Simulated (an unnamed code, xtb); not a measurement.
## Relative energy of two isomers of C4H5Cl2FO

We compare I, `CC(=O)[C@H](F)C(Cl)Cl`, a singlet, with II, `CC(=O)CC(F)(Cl)Cl`, a singlet. Both are isolated molecules in the gas phase, relaxed with B3LYP/def2-SVP; each stands in its lowest conformer found.

I (Å):

```xyz
13

C     1.2205   -1.4699   -0.7086
C    -0.0730   -1.8099   -1.3962
C    -1.0590   -0.6481   -1.6453
C    -2.4136   -0.9567   -1.0148
Cl   -3.6548    0.2271   -1.5264
Cl   -2.2755   -1.0250    0.7772
F    -0.5573    0.5437   -1.1875
O    -0.3882   -2.9168   -1.7651
H     1.7530   -0.6738   -1.2528
H     0.9990   -1.0686    0.2941
H     1.8435   -2.3698   -0.6306
H    -1.2096   -0.5742   -2.7375
H    -2.7364   -1.9492   -1.3488
```

II (Å):

```yaml
atoms:
  - { symbol: C, position_ang: [-0.6070, -1.8004, -0.7888] }
  - { symbol: C, position_ang: [-0.0119, -0.4143, -0.6807] }
  - { symbol: C, position_ang: [-0.9208, 0.7521, -0.2451] }
  - { symbol: C, position_ang: [-1.8016, 0.5272, 0.9740] }
  - { symbol: Cl, position_ang: [-2.6979, 2.0332, 1.3808] }
  - { symbol: Cl, position_ang: [-0.8234, 0.0096, 2.3953] }
  - { symbol: F, position_ang: [-2.7192, -0.4372, 0.7327] }
  - { symbol: O, position_ang: [1.1366, -0.1778, -0.9711] }
  - { symbol: H, position_ang: [-1.5499, -1.7855, -1.3579] }
  - { symbol: H, position_ang: [0.1214, -2.4663, -1.2693] }
  - { symbol: H, position_ang: [-0.8484, -2.1839, 0.2154] }
  - { symbol: H, position_ang: [-0.2738, 1.6201, -0.0684] }
  - { symbol: H, position_ang: [-1.5984, 0.9944, -1.0830] }
```

Runs give these differences E(II) − E(I): GFN2-xTB −4.68 kcal/mol; HF/STO-3G −6.85 kcal/mol (at GFN2-xTB geometries); r2SCAN-D4/def2-SVP −4.38 kcal/mol (at GFN2-xTB geometries).

Problem. Estimate E(II) − E(I) at the level CCSD(T)/def2-SVP + ΔMP2/def2-TZVPP.

Solution. Calculated at CCSD(T)/def2-SVP + ΔMP2/def2-TZVPP: E(II) − E(I) = −1.65 kcal/mol, so structure II lies lower.

The same difference at several levels:

```tsv
level	geometry	E(II) − E(I) (kcal/mol)	departure from the last row (kcal/mol)	job, with rough time for the two
GFN2-xTB	GFN2-xTB	−4.68	−3.02	optimisation
HF/STO-3G	GFN2-xTB	−6.85	−5.19	single point, 0.52 s
r2SCAN-D4/def2-SVP	GFN2-xTB	−4.38	−2.73	single point, 5.2 s
B3LYP/def2-SVP	B3LYP/def2-SVP	−3.30	−1.64	optimisation, 55 s
HF/def2-SVP	B3LYP/def2-SVP	+0.17	+1.83	part of the CCSD(T) run
MP2/def2-SVP	B3LYP/def2-SVP	−4.12	−2.46	part of the CCSD(T) run
CCSD(T)/def2-SVP	B3LYP/def2-SVP	−3.35	−1.70	single point
CCSD(T)/def2-SVP + ΔMP2/def2-TZVPP	B3LYP/def2-SVP	−1.65		single point, 1.8 min
```

As drawn, both hold the same kinds of bond in the same numbers.

HF/def2-SVP finds them nearly level. The largest departure from CCSD(T)/def2-SVP + ΔMP2/def2-TZVPP is that of HF/STO-3G, 5.19 kcal/mol. The last row adds to CCSD(T) the change of the MP2 difference between the two basis sets, here +1.70 kcal/mol.

With thermal terms from frequencies at re-optimised GFN2-xTB minima (ideal gas, soft modes damped towards free rotors, one conformer each, 298.15 K, 1 atm): the zero-point term adds +0.04 kcal/mol; ΔH is −1.63 and ΔG −1.39 kcal/mol.

The correlated steps freeze 16 core orbitals. Mirror images aren't counted in ΔG. Codes used: unnamed code, xtb 6.7.1; the last row on 4 threads of Arm Neoverse V1 on a shared host.
